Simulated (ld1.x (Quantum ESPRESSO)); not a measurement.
LDA (PZ) ultrasoft dataset for nickel, fully relativistic all-electron reference.

- Element: Ni
- Generator: ld1.x (Quantum ESPRESSO) 7.5
- Type: ultrasoft
- Functional: LDA (PZ)
- Relativity: fully relativistic
- Frozen core: [Ne]
- Valence charge: 18
- Reference configuration: 3s2 3p6 3d8.5 4s1.5 4p0
- Partial waves: 3s (bound): rcut 1.20, rcutus 1.30 bohr; 4s (bound): rcut 1.20, rcutus 1.30 bohr; 3p (bound): rcut 1.10, rcutus 1.25 bohr; 4p (bound, empty): rcut 1.10, rcutus 1.25 bohr; 3d (bound): rcut 0.70, rcutus 0.80 bohr; 3d channel at -0.05 Ry: rcut 0.70, rcutus 0.80 bohr
- Local potential: all-electron potential smoothed inside 0.75 bohr (lloc = -1)
- Core correction: a·sin(br)/r model core inside 0.45 bohr
- Augmentation charge: PSQ, inside the norm-conserving radii

Open shells are filled in proportion to 2j + 1 (rel_dist='average').

All-electron outer shells of the reference configuration (LDA (PZ), scalar-relativistic, ld1.x):

```tsv
shell	level (eV)	outermost node (bohr)	outermost maximum (bohr)
2s	-976.82	0.07	0.21
2p	-841.18	–	0.16
3s	-107.80	0.30	0.64
3p	-68.62	0.27	0.65
3d	-6.85	–	0.63
4s	-5.27	0.92	2.27
4p	-1.08	1.01	3.34
```

Q: Does the generator finish with these settings?

A: Yes, a potential is produced and its reference levels are reproduced.

Q: Is the overlap operator S = 1 + Σ q|β⟩⟨β| positive definite (Bessel basis up to 400 Ry)?

A: No: its lowest eigenvalue is -0.479, in the p1/2 channel, so the generalised eigenproblem breaks down once the basis is large enough.

Test run stopped at test 2 of 7 (negative rho), 1 before it not solved. Not counted: 3s2 3p6 3d8 4s2 4p0 (solver errors, printed error -3218 eV).

The ghost test of this file was not conclusive. Its overlap operator is not positive definite in a basis up to 400 Ry (lowest eigenvalue s -0.03, p1/2 -0.48, p3/2 -0.43), so the file is unfit for use: the generalised eigenproblem breaks down once the basis is large enough, and its test numbers describe a broken file.

The calculation behind this took 2 s of wall time on one thread (processor not recorded).
